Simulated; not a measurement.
Task: Spin polarisation of the 4f13 shell in neutral thulium. Start: [Xe] 4f(up 6.5, down 6.5) 6s2; electrons of 4f are moved from spin down to spin up, other shells keep equal spins. Method: scalar-relativistic Kohn-Sham, PBEsol, spin-polarised, spherical densities, finite nucleus; Fermi nuclear charge, rms radius of each element as measured or else 0.836 A^(1/3) + 0.57 fm; computed with a radial shooting solver on a logarithmic mesh with Libxc functionals. Estimate the energy gained and the exchange splitting at a moment of 1 Bohr magnetons.

Result: At moment 1 the spin-polarisation energy is -0.190 eV and the 4f exchange splitting 0.758 eV, that is 0.758 eV per Bohr magneton; E = -I m^2/4 would give I = 0.759 eV.

Of two timed runs behind this, the shorter needed 0.65 s of wall time and the longer 0.66 s, on one thread (processor not recorded).
